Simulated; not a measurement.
Reactions of C₂H₈B₂ (`BB(C)C`).

Gas-phase electronic energies from the program, PBE0-D4/def2-TZVP geometries. CCSD(T)/CBS is the MP2 limit (def2-TZVPP, def2-QZVPP) plus CCSD(T) − MP2 in def2-TZVPP, frozen cores. This one scheme is used for every species. Functionals use def2-TZVPP. B3LYP here is the variant with VWN-RPA as its local correlation; programs differ in this. Elements past krypton have def2 core potentials. For Ga, Ge, Se, Sn outer-core shells are correlated without core-valence functions, which leaves a few kJ/mol of doubt a bond. Scalar relativity is left out up to krypton. Each species was taken in one conformer, which may not be the lowest.

```json
{"reaction": "`BB(C)C` + `[SiH3]O[SiH2]S` → `BO[SiH2]S` + `CB(C)[SiH3]`", "CCSD(T)/CBS(def2) (eV)": "-0.26"}
{"reaction": "`BB(C)C` + `C[SeH]` → `B[Se]C` + `CBC`", "CCSD(T)/CBS(def2) (eV)": "-1.20"}
{"reaction": "`BB(C)C` + `[NH2][Al]([OH])[CH2][SiH3]` → `BB(C)C[SiH3]` + `[CH3][Al]([NH2])[OH]`", "CCSD(T)/CBS(def2) (eV)": "-0.01"}
{"reaction": "`BB(C)C` + `[NH2][GaH2]` → `[CH3][GaH][NH2]` + `BBC`", "CCSD(T)/CBS(def2) (eV)": "0.08"}
{"reaction": "`BB(C)C` + `[CH3][SnH2][CH2]Cl` → `B[CH2][SnH2][CH3]` + `CB(C)Cl`", "CCSD(T)/CBS(def2) (eV)": "-2.41"}
{"reaction": "`BB(C)C` + `N=CO` → `BOC=N` + `CBC`", "CCSD(T)/CBS(def2) (eV)": "?"}
{"reaction": "`BB(C)C` + `CCNC(C)(C)C` → `BN(CC)C(C)(C)C` + `CBC`", "CCSD(T)/CBS(def2) (eV)": "?"}
{"reaction": "`BB(C)C` + `C#[C][GeH2][F]` → `C#CB(C)C` + `[BH2][GeH2][F]`", "CCSD(T)/CBS(def2) (eV)": "-0.44"}
{"reaction": "`BB(C)C` + `O[SiH](F)F` → `B[Si](O)(F)F` + `CBC`", "CCSD(T)/CBS(def2) (eV)": "0.16"}
{"reaction": "`BB(C)C` + H₂ → `BBC` + CH₄", "CCSD(T)/CBS(def2) (eV)": "?"}
```

Question: Fill in the missing values. (Best estimate.)

Answer: The calculation gave: `BB(C)C` + `N=CO` → `BOC=N` + `CBC`: -1.30 eV; `BB(C)C` + `CCNC(C)(C)C` → `BN(CC)C(C)(C)C` + `CBC`: -1.74 eV; `BB(C)C` + H₂ → `BBC` + CH₄: -0.23 eV.

Largest T1 diagnostic: 0.015, for `BOC=N`.

Wall times of runs on species here (2 to 24 atoms): PBE0-D4/def2-TZVPP single point (27 runs), 0.05 to 4.5 s each on 2 to 4 threads, plus one NVIDIA H100 GPU for 2 of the runs; PBE0-D4/def2-TZVP vibrational analysis (22 runs), 0.15 s to 3.7 min each on 2 to 4 threads. They ran on various AMD EPYC, Arm Neoverse and Intel Xeon processors (where recorded). Some hosts and some GPUs were shared with other jobs. The program was a development build.
